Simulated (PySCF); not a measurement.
AcSF: from structure and modes to constants

All numbers come from B3LYP/[Ac Stuttgart RSC 1997 with ECP60, S def2-SVP, F def2-SVP], scalar-relativistic core potentials, density fitting, no spin–orbit coupling, PySCF.

The singlet minimum has Cs symmetry. Masses (u): Ac 227.02775, S 31.97207, F 18.99840.

```xyz
3
charge 0 multiplicity 1, angstrom
Ac    0.1479    0.2257    0.0000
S    -0.0050   -2.3004    0.0000
F    -1.8363    1.1195    0.0000
```

Harmonic wavenumbers (cm⁻¹): 113.7 (a', ×1), 397.1 (a', ×1), 526.7 (a', ×1).

(1) What is the harmonic zero-point energy?

(2) Give the standard entropy (298.15 K, 1 bar) by its translational, rotational, vibrational and spin parts, and Cp.

## Answers

(1) Half the sum of all 3 wavenumbers, 1037/2 = 519 cm⁻¹, which is 6.2 kJ/mol (1 cm⁻¹ = 0.0119627 kJ/mol).

(2) Sackur–Tetrode with M = 278.00 u gives 179.0; rotation with symmetry number 1 gives 111.3; vibration 20.0; spin R ln 1 = 0.0. The total is 310.3 J/(mol K), and Cp = 4 R + 19.3 = 52.5 J/(mol K).

This need not be the most stable arrangement of these atoms. Spin–orbit coupling, left out here, can matter for elements this heavy.

The PySCF run behind this (3 atoms in its input) took 1.8 min of wall time on 4 threads of Arm Neoverse V1. The host was shared with other jobs, which can slow a run.
